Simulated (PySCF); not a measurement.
A side-by-side comparison of computed properties.

First species: C3H13FOSi3.
SMILES with atom numbers: `[CH3:1][O:2][C@@H:3]([F:4])[SiH2:5][SiH2:6][CH2:7][SiH3:8]` (hydrogens: H9, H10, H11 on C1; H12 on C3; H13, H14 on Si5; H15, H16 on Si6; H17, H18 on C7; H19, H20, H21 on Si8)

Structure used (GFN2-xTB), in Å, numbered top down from 1:
```
atom  x, y, z in Å
C1    -2.944    1.131   -0.261
O2    -1.934    0.176    0.004
C3    -1.362   -0.409   -1.105
F4    -0.637    0.554   -1.816
Si5   -0.176   -1.748   -0.388
Si6    0.789   -0.761    1.469
C7     1.497    0.963    1.080
Si8    2.885    1.028   -0.218
H9    -3.760    0.679   -0.836
H10   -2.542    1.981   -0.818
H11   -3.315    1.465    0.706
H12   -2.121   -0.755   -1.824
H13   -1.067   -2.892   -0.142
H14    0.666   -2.145   -1.526
H15   -0.170   -0.634    2.580
H16    1.882   -1.611    1.977
H17    1.859    1.413    2.006
H18    0.680    1.600    0.738
H19    3.996    0.172    0.215
H20    3.376    2.407   -0.329
H21    2.390    0.569   -1.514
```

Second species: C4H11ClOSi3.
Z-matrix (Å and degrees, GFN2-xTB geometry), rows numbered from 1:
```
C 
Si  1  1.9077
C   2  1.9083  1  107.89
Si  2  2.3105  1  109.26  3   120.25
C   4  1.8893  2  116.25  1    63.94
C   5  1.3303  4  111.95  2   111.49
Cl  6  1.7332  5  122.53  4  -179.01
Si  6  1.8952  5  115.35  4     0.88
O   8  1.6289  6   95.75  5    -0.47
H   1  1.0868  2  111.37  3   -66.36
H   1  1.0856  2  111.71  3   173.54
H   1  1.0854  2  111.33  3    53.43
H   2  1.4816  1  107.08  3  -114.80
H   3  1.0870  2  111.09  1    56.76
H   3  1.0867  2  111.90  1   -63.28
H   3  1.0861  2  111.11  1   176.28
H   4  1.4714  2  121.52  1   -71.37
H   5  1.0802  4  125.68  2   -67.16
H   8  1.4556  6  112.78  5   113.18
H   8  1.4562  6  112.81  5  -112.81
```

Levels: PBE0/pcSseg-1 for dipole moment, HOMO energy, LUMO energy and HOMO–LUMO gap; GFN2-xTB for rotational constant A and rotational constant C. Geometries: GFN2-xTB. All species are isolated and taken at one optimised geometry, non-relativistic unless stated; the electronic structure was computed with PySCF and density fitting.

Dipoles, sizes and rotational constants follow the conformer. The torsions of the flexible species, by atom-mapped SMILES:
- `[CH3:1][O:2][C@@H:3]([F:4])[SiH2:5][SiH2:6][CH2:7][SiH3:8]`: C1–O2–C3–F4 67°, O2–C3–Si5–Si6 -40°, C3–Si5–Si6–C7 -50°, Si5–Si6–C7–Si8 -62°
- `[CH3:1][SiH:2]([CH3:3])[Si@H:4]1[CH:5]=[C:6]([Cl:7])[SiH2:8][O:9]1`: C1–Si2–Si4–C5 64°

(1) Which has the higher rotational constant C?

(2) Which has the higher dipole moment?

(3) Which of the two has the higher HOMO–LUMO gap, and by how much?

(4) Which of the two has the higher HOMO energy, and by how much?

(5) Which has the higher rotational constant A?

(6) Which has the higher LUMO energy?

Results:

(1) The first: 0.639 GHz against 0.371 GHz, a difference of 0.268 GHz.

(2) The first: 1.97 D against 1.88 D, a difference of 0.09 D.

(3) The first: 8.00 eV against 6.52 eV, a difference of 1.48 eV.

(4) The second: -7.43 eV against -8.10 eV, a difference of 0.67 eV.

(5) The second: 1.627 GHz against 1.430 GHz, a difference of 0.197 GHz.

(6) The first: -0.10 eV against -0.91 eV, a difference of 0.81 eV.

On the first: The dipole matches unit charges of opposite sign 0.41 Å apart (1 e·Å = 4.8032 D). A dipole of 1.97 D is allowed in C1, and pure rotational transitions are dipole-allowed.

On the second: The dipole equals about 6.3 × 10⁻³⁰ C·m (1 D = 3.33564 × 10⁻³⁰ C·m).

Of two timed runs behind this (PBE0/pcSseg-1 NMR shielding; inputs of 20 to 21 atoms), the shorter took 87 s of wall time and the longer 95 s, on one thread of Arm Neoverse N1 or Intel Xeon at 2.7 GHz. The hosts were shared, so the times are rough.
